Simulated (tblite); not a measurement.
Level: GFN2-xTB in tblite, geometry and Hessian alike; calculated harmonic values, unscaled, isolated species. This tight-binding method is rough: wavenumbers can miss measured ones by several per cent, in bad cases by 10 to 20. Modes of hydrogen on silicon and sulfur can be 10 to 20 % off. One conformer each. Open shells enter through the occupations alone, without spin polarisation, and single modes of such species can be off by tens of per cent. Thermal functions are those of the rigid rotor and harmonic oscillator, without mixing of conformers.

**Question.** Order these by their heat capacity Cp at 200 K, highest first (J/(mol K)).
A. `CS[Si@@H]1NCC[Si@@H]1S`
B. `CP(N)C1=CCCC1`
C. `OCC[C]1CC1` [radical]
D. `N=[P@@]1(C=C)[C@@H](CC1)C`

**Answer.** A (150.6), D (119.9), B (115.9), C (82.2).

```tsv
SMILES	atoms	mass (u)	symmetry number	modes under 300 cm⁻¹	ZPE (kJ/mol)	S translation (J/(mol K))	S rotation	S vibration	S spin	S	Cp
CS[Si@@H]1NCC[Si@@H]1S	19	180.99	1	10	357.4	165.4	123.7	131.0	0.0	420.1	150.6
C=C[P@@]1(=N)CC[C@H]1C	20	129.07	1	7	435.2	161.2	115.2	70.3	0.0	346.7	119.9
CP(N)C1=CCCC1	20	129.07	1	8	441.9	161.2	115.9	76.1	0.0	353.2	115.9
OCC[C]1CC1	15	85.07	1	4	330.9	156.0	106.7	45.0	5.8	313.4	82.2
```

Entropies and Cp are for 200 K and 1 bar.

Run times: 3 of the runs behind this (GFN2-xTB harmonic vibrations; inputs of 15 to 20 atoms) took 0.6 to 3.9 s of wall time each, on one thread of Arm Neoverse V1 or Intel Xeon at 2.5 GHz. The hosts were shared with other jobs.
